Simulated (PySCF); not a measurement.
**Where the electron goes**

C2H10AsGaO.
Structure used (PBE0-D3(BJ)/def2-SVP), in Å, numbered top down from 1:
```
atom  x, y, z in Å
C1     1.5582   -0.1964   -1.1395
C2     1.5899    0.5923    0.1576
O3     0.6237    0.2481    1.0982
Ga4   -0.4514   -1.2040    1.2712
As5   -2.3782    0.3719    0.1187
H6     0.5844   -0.0985   -1.6472
H7     2.3341    0.1674   -1.8314
H8     1.7374   -1.2690   -0.9663
H9     2.5991    0.4898    0.6066
H10    1.4805    1.6698   -0.0806
H11   -0.3434   -2.3869    0.2456
H12   -1.0632   -1.2733    2.7100
H13   -1.9539    0.9545   -1.2116
H14   -3.8561    0.2555   -0.2102
H15   -2.4655    1.6877    0.8562
```

Method used: TDDFT PBE0/def2-SVPD, vertical, gas phase, core orbitals frozen in the response (PySCF 2.14.0, density-fitted response routines). Relativistic effects, spin–orbit coupling among them, are left out although an element past zinc is present.

Kohn–Sham orbitals with the atoms that hold most of them (Löwdin shares over 4%, at most four atoms; ? is withheld):

| orbital | ε (eV) | atoms |
| --- | --- | --- |
| HOMO-3 | -8.79 | As5 40%, Ga4 17%, H11 8%, O3 6% |
| HOMO-2 | -8.40 | Ga4 32%, H12 29%, O3 14%, H11 11% |
| HOMO-1 | -7.39 | ? |
| HOMO | -7.02 | O3 53%, C2 14%, As5 9%, H9 8% |
| LUMO | -0.39 | ? |
| LUMO+1 | -0.15 | As5 40%, H14 18%, Ga4 17%, O3 7% |
| LUMO+2 | -0.05 | As5 54%, H15 16%, H13 13%, Ga4 7% |

Q: Give the leading atoms of the LUMO.

A: As5 (bonded to Ga and 3 H) 26%; Ga4 (bonded to As, O and 2 H) 24%; H13 (bonded to As) 12%; H15 (bonded to As) 9%. By element: arsenic 26%, gallium 24%, hydrogen 22% or more.

Q: Give the leading atoms of the HOMO-1.

A: O3 (bonded to C and Ga) 48%; Ga4 (bonded to As, O and 2 H) 14%; H11 (bonded to Ga) 12%; C2 (bonded to C, O and 2 H) 9%.

Q: How does S1 compare with the orbital gap of 6.63 eV?

A: S1 is at 5.57 eV (f = 0.013), 1.06 eV below the gap, made of HOMO→LUMO (81%), HOMO→LUMO+1 (13%). 

Q: Give energy, strength and leading configuration of S1, S2 and S5, and follow the Löwdin shares of the leading atoms from the occupied to the empty orbital.

A: 
- S1 (5.57 eV, f 0.013), HOMO→LUMO (81%): O3 53% → at most 10%, C2 14% → at most 10%, As5 9% → 26%, Ga4 at most 8% → 24%
- S2 (5.86 eV, f 0.019), HOMO-1→LUMO (76%): O3 48% → at most 10%, Ga4 14% → 24%, As5 at most 10% → 26%
- S5 (6.16 eV, f 0.059), HOMO-1→LUMO+1 (78%): O3 48% → 7%, Ga4 14% → 17%, As5 at most 10% → 40%, H14 at most 10% → 18%

One conformer stands for the species.

The TDDFT PBE0/def2-SVPD run behind this (15 atoms in its input) took 2.5 min on one thread (processor not recorded).
